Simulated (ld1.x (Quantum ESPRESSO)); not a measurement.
**gallium: ultrasoft pseudisation with PW91, non-relativistic reference atom.**

Input for ld1.x (Quantum ESPRESSO) 7.5:

```
&input
   title='Ga', zed=31., rel=0, dft='PW91', iswitch=3,
   config='[Ar] 3d10 4s1 4p0',
   nld=2, rlderiv=2.35, eminld=-4.0, emaxld=5.0, deld=0.02
 /
 &inputp
   pseudotype=3, tm=.true., lloc=-1, rcloc=2.10,
   nlcc=.true.,
   which_augfun='PSQ', rmatch_augfun=1.75,
   file_pseudopw='Ga.UPF', file_wfcaegen='ae.wfc', file_wfcncgen='nc.wfc', file_beta='beta', file_chi='chi', file_wfcusgen='us.wfc'
 /
4
4S  1  0   1.00   0.00  1.75  1.90  0.0
4S  1  0   0.00   2.50  1.75  1.90  0.0
4P  2  1   0.00   0.00  1.60  2.15  0.0
4P  2  1   0.00  -0.70  1.60  2.15  0.0
 &test
   configts(1)='4s1 4p0'
 /
```

Command:

```bash
ld1.x < Ga.in > Ga.out
```

Output (shortened: banner, matrices, multipoles, cross overlaps and the repeated all-electron block are left out):

```
Program LD1 v.7.5
     --------------------------- All-electron run ----------------------------

     Ga

     atomic number is 31.00
     dft =PW91   lsd =0 sic =0 latt =0  beta=0.20 tr2=1.0E-14
     Exchange-correlation= PW91
                           (   1   4   2   2   0   0   0)
     mesh =1205 r(mesh) = 101.09016 a.u. xmin = -7.00 dx = 0.01250
     1 Ry =  13.60569312 eV

     n l     nl                  e(Ry)          e(Ha)          e(eV)
     1 0     1S 1( 2.00)      -743.3654      -371.6827    -10114.0021
     2 0     2S 1( 2.00)       -92.0571       -46.0285     -1252.5000
     2 1     2P 1( 6.00)       -81.7481       -40.8741     -1112.2399
     3 0     3S 1( 2.00)       -12.0195        -6.0097      -163.5333
     3 1     3P 1( 6.00)        -8.6744        -4.3372      -118.0219
     3 2     3D 1(10.00)        -2.9375        -1.4687       -39.9663
     4 0     4S 1( 1.00)        -1.8892        -0.9446       -25.7033
     4 1     4P 1( 0.00)        -1.3042        -0.6521       -17.7441

     final scf error:  7.4E-16 reached in  29 iterations

     Etot =   -3848.064421 Ry,   -1924.032210 Ha,  -52355.583623 eV

     Ekin =    3845.476539 Ry,    1922.738270 Ha,   52320.373706 eV
     Encl =   -9168.310544 Ry,   -4584.155272 Ha, -124741.219720 eV
     Eh   =    1624.129312 Ry,     812.064656 Ha,   22097.405005 eV
     Exc  =    -149.359727 Ry,     -74.679864 Ha,   -2032.142615 eV

     normalization and overlap integrals

     s(1S/1S) =  1.000000  <r> =   0.0494  <r2> =    0.0033  r(max) =   0.0327
     s(2S/2S) =  1.000000  <r> =   0.2215  <r2> =    0.0578  r(max) =   0.1856
     s(2P/2P) =  1.000000  <r> =   0.1922  <r2> =    0.0452  r(max) =   0.1482
     s(3S/3S) =  1.000000  <r> =   0.6627  <r2> =    0.5070  r(max) =   0.5718
     s(3P/3P) =  1.000000  <r> =   0.6837  <r2> =    0.5512  r(max) =   0.5718
     s(3D/3D) =  1.000000  <r> =   0.7938  <r2> =    0.8145  r(max) =   0.5305
     s(4S/4S) =  1.000000  <r> =   2.1055  <r2> =    5.0512  r(max) =   1.8058
     s(4P/4P) =  1.000000  <r> =   2.5360  <r2> =    7.3688  r(max) =   2.1244

     ------------------------ End of All-electron run ------------------------

     --------------------- Generating US pseudopotential ---------------------

      Generating local potential from pseudized AE potential:
      Matching radius rcloc =   2.1000

      Local pseudo, rcloc= 2.098 Estimated cut-off energy=     5.19 Ry

      Computing core charge for nlcc:

       r > 1.72 : true rho core
       r < 1.72 : rho core = a sin(br)/r    a=   1.61  b=   1.57

      Integrated core pseudo-charge :   2.29
      Wfc-us  4S rcutus= 1.898  Estimated cut-off energy=    12.56 Ry
      Wfc-us  4S rcutus= 1.898  Estimated cut-off energy=    22.92 Ry
      Wfc-us  4P rcutus= 2.151  Estimated cut-off energy=    16.20 Ry
      Wfc-us  4P rcutus= 2.151  Estimated cut-off energy=    17.28 Ry

     Q pseudized with Bessel functions
     Expected ecutrho=      87.4346 due to l1=  1   l2=  1

     ------------------- End of pseudopotential generation -------------------

     Computing logarithmic derivative in   2.36265
     Computing logarithmic derivative in   2.36265
     Computing the partial wave expansion
     R is outside the sphere for l=    0 j= 0.00
     R is outside the sphere for l=    0 j= 0.00
     R is outside the sphere for l=    1 j= 0.00
     R is outside the sphere for l=    1 j= 0.00

     ---------------------- Testing the pseudopotential ----------------------

     Ga

     atomic number is 31.00   valence charge is  3.00
     dft =PW91   lsd =0 sic =0 latt =0  beta=0.20 tr2=1.0E-14
     mesh =1205 r(mesh) = 101.09016 xmin = -7.00 dx = 0.01250

     n l     nl             e AE (Ry)        e PS (Ry)    De AE-PS (Ry)
     1 0     4S   1( 1.00)       -1.88916       -1.88916        0.00000
     2 1     4P   1( 0.00)       -1.30416       -1.30416        0.00000

     eps = 7.3E-15  iter = 15

     Etot =   -3848.064421 Ry,   -1924.032210 Ha,  -52355.583623 eV
     Etotps =    -4.007157 Ry,      -2.003579 Ha,     -54.520152 eV

     Ekin =       0.566166 Ry,       0.283083 Ha,       7.703080 eV
     Encl =      -3.176288 Ry,      -1.588144 Ha,     -43.215597 eV
     Ehrt =       0.427342 Ry,       0.213671 Ha,       5.814285 eV
     Ecxc =      -2.362500 Ry,      -1.181250 Ha,     -32.143451 eV
     (Ecc =      -1.733191 Ry,      -0.866595 Ha,     -23.581264 eV)
     Epseu=       0.538123 Ry,       0.269061 Ha,       7.321531 eV

     ---------------------- End of pseudopotential test ----------------------
```

Generation and configuration tests took about 2.6 s on one core of a shared server CPU.

Transferability test of the new file with ld1.x, input:

```
&input
   title='Ga', zed=31., rel=0, dft='PW91', iswitch=2,
   config='[Ar] 3d10 4s1 4p0'
 /
 &test
   file_pseudo='Ga.UPF', nconf=8,
   configts(1)='4s1 4p0',
   configts(2)='4s2 4p1',
   configts(3)='4s2 4p0',
   configts(4)='4s2 4p0.5',
   configts(5)='4s2 4p1.3',
   configts(6)='4s1 4p2',
   configts(7)='4s1 4p1',
   configts(8)='4s0 4p3'
 /
```

```bash
ld1.x < Ga.test.in > Ga.test.out
```

Pseudopotential blocks of its output, shortened (energy terms left out; the distinct warnings before each block abridged to one line each):

```
     ---------------------- Testing the pseudopotential ----------------------

     n l     nl             e AE (Ry)        e PS (Ry)    De AE-PS (Ry)
     1 0     4S   1( 1.00)       -1.88916       -1.88916        0.00000
     2 1     4P   1( 0.00)       -1.30416       -1.30416        0.00000

     eps = 8.8E-15  iter =140

     Etot =   -3848.064419 Ry,   -1924.032210 Ha,  -52355.583606 eV
     Etotps =    -4.007157 Ry,      -2.003579 Ha,     -54.520152 eV

     ---------------------- End of pseudopotential test ----------------------

          Warning: convergence not achieved
     ---------------------- Testing the pseudopotential ----------------------

     n l     nl             e AE (Ry)        e PS (Ry)    De AE-PS (Ry)
     1 0     4S   1( 2.00)       -0.64545       -0.63674       -0.00871  !
     2 1     4P   1( 1.00)       -0.19526       -0.19305       -0.00221

     eps = 1.3E-13  iter =201

     Etot =   -3850.022018 Ry,   -1925.011009 Ha,  -52382.218097 eV
     Etotps =    -5.954072 Ry,      -2.977036 Ha,     -81.009271 eV
     dEtot_ae =      -1.957599 Ry
     dEtot_ps =      -1.946914 Ry,   Delta E=      -0.010685 Ry

     ---------------------- End of pseudopotential test ----------------------

          Warning: convergence not achieved
     ---------------------- Testing the pseudopotential ----------------------

     n l     nl             e AE (Ry)        e PS (Ry)    De AE-PS (Ry)
     1 0     4S   1( 2.00)       -1.18561       -1.17470       -0.01092  !
     2 1     4P   1( 0.00)       -0.67383       -0.66791       -0.00592  !

     eps = 8.9E-14  iter =201

     Etot =   -3849.597141 Ry,   -1924.798570 Ha,  -52376.437347 eV
     Etotps =    -5.533489 Ry,      -2.766744 Ha,     -75.286949 eV
     dEtot_ae =      -1.532722 Ry
     dEtot_ps =      -1.526331 Ry,   Delta E=      -0.006390 Ry

     ---------------------- End of pseudopotential test ----------------------

          Warning: convergence not achieved
     ---------------------- Testing the pseudopotential ----------------------

     n l     nl             e AE (Ry)        e PS (Ry)    De AE-PS (Ry)
     1 0     4S   1( 2.00)       -0.90055       -0.89014       -0.01041  !
     2 1     4P   1( 0.50)       -0.42007       -0.41567       -0.00440

     eps = 2.5E-13  iter =201

     Etot =   -3849.869603 Ry,   -1924.934802 Ha,  -52380.144387 eV
     Etotps =    -5.803326 Ry,      -2.901663 Ha,     -78.958279 eV
     dEtot_ae =      -1.805184 Ry
     dEtot_ps =      -1.796169 Ry,   Delta E=      -0.009015 Ry

     ---------------------- End of pseudopotential test ----------------------

          ---------------------- Testing the pseudopotential ----------------------

     n l     nl             e AE (Ry)        e PS (Ry)    De AE-PS (Ry)
     1 0     4S   1( 2.00)       -0.51284       -0.50539       -0.00745  !
     2 1     4P   1( 1.30)       -0.07953       -0.07863       -0.00089

     eps = 7.1E-15  iter = 37

     Etot =   -3850.062796 Ry,   -1925.031398 Ha,  -52382.772906 eV
     Etotps =    -5.994388 Ry,      -2.997194 Ha,     -81.557804 eV
     dEtot_ae =      -1.998377 Ry
     dEtot_ps =      -1.987231 Ry,   Delta E=      -0.011146 Ry

     ---------------------- End of pseudopotential test ----------------------

          ---------------------- Testing the pseudopotential ----------------------

     n l     nl             e AE (Ry)        e PS (Ry)    De AE-PS (Ry)
     1 0     4S   1( 1.00)       -0.72135       -0.71528       -0.00607  !
     2 1     4P   1( 2.00)       -0.24978       -0.24807       -0.00171

     eps = 7.4E-15  iter = 29

     Etot =   -3849.560742 Ry,   -1924.780371 Ha,  -52375.942110 eV
     Etotps =    -5.498213 Ry,      -2.749107 Ha,     -74.807005 eV
     dEtot_ae =      -1.496322 Ry
     dEtot_ps =      -1.491056 Ry,   Delta E=      -0.005266 Ry

     ---------------------- End of pseudopotential test ----------------------

          ---------------------- Testing the pseudopotential ----------------------

     n l     nl             e AE (Ry)        e PS (Ry)    De AE-PS (Ry)
     1 0     4S   1( 1.00)       -1.26105       -1.25458       -0.00647  !
     2 1     4P   1( 1.00)       -0.73411       -0.73060       -0.00351

     eps = 6.8E-15  iter = 28

     Etot =   -3849.077539 Ry,   -1924.538770 Ha,  -52369.367803 eV
     Etotps =    -5.017843 Ry,      -2.508921 Ha,     -68.271229 eV
     dEtot_ae =      -1.013120 Ry
     dEtot_ps =      -1.010686 Ry,   Delta E=      -0.002434 Ry

     ---------------------- End of pseudopotential test ----------------------

          ---------------------- Testing the pseudopotential ----------------------

     n l     nl             e AE (Ry)        e PS (Ry)    De AE-PS (Ry)
     1 0     4S   1( 0.00)       -0.78683       -0.78330       -0.00352
     2 1     4P   1( 3.00)       -0.29727       -0.29614       -0.00113

     eps = 8.4E-15  iter = 11

     Etot =   -3849.079972 Ry,   -1924.539986 Ha,  -52369.400909 eV
     Etotps =    -5.020797 Ry,      -2.510399 Ha,     -68.311428 eV
     dEtot_ae =      -1.015553 Ry
     dEtot_ps =      -1.013640 Ry,   Delta E=      -0.001913 Ry

     ---------------------- End of pseudopotential test ----------------------
```
